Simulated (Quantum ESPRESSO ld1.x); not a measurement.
Results of a calculation; reference values are marked as such.
The fluorine ion F2.75+, configuration [He] 2s2 2p(up 1.5, down 0.75) (fractional occupations, a model configuration). Code: ld1.x of Quantum ESPRESSO 7.5. Model: scalar-relativistic Kohn-Sham, LDA (Slater exchange, Perdew-Wang correlation), spin-polarised, spherical densities, point nucleus.

X-ray form factor f0, the Fourier transform of the density (f0(0) = 6.25):

sin(theta)/lambda (1/angstrom)  f0 (electrons)
0.05                                     6.178
0.1                                      5.970
0.15                                     5.648
0.2                                      5.244
0.25                                     4.794
0.3                                      4.331
0.4                                      3.468
0.5                                      2.779
0.6                                      2.285
0.8                                      1.735
1                                        1.483
1.25                                     1.292
1.5                                      1.126
2                                        0.816

Cost: the run behind this took 0.72 s of wall time on one thread (processor not recorded).
